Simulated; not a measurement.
Values are calculated unless marked as measured or tabulated.
Kinetic energies: the exact non-interacting value of the Kohn-Sham orbitals and orbital-free approximations, in hartree. Species: Og [Rn] 5f14 6d10 7s2 7p6; Mc [Rn] 5f14 6d10 7s2 7p3; Cs [Xe] 6s1; B2+ [He] 2s1. Level of theory: non-relativistic Kohn-Sham, r2SCAN, spin-polarised, spherical densities, point nucleus; meta-GGA in the generalised Kohn-Sham scheme (a radial shooting solver on a logarithmic mesh with Libxc functionals). Every spin shell is full or empty, so the densities are truly spherical. Functionals are evaluated on that one density, not self-consistently.

functional           Og       Mc       Cs      B2+
exact           46323.2  43583.2  7554.02  23.3769
Thomas-Fermi      44436    41797   7164.2   21.072
TF + vW/9         46035    43314   7502.4   23.543
TF + vW/5         47314    44528   7773.0   25.520
APBEK             46343    43606   7561.9   23.482
Perdew 92         46038    43317   7503.1   23.548
LKT               52698    49642   8951.3   36.575
PG1               51273    48290   8649.8   34.857
DePristo-Kress    46226    43496   7545.2   23.378

Timing: 4 timed runs behind this needed 0.1 to 0.37 s of wall time each, on one thread (processor not recorded).
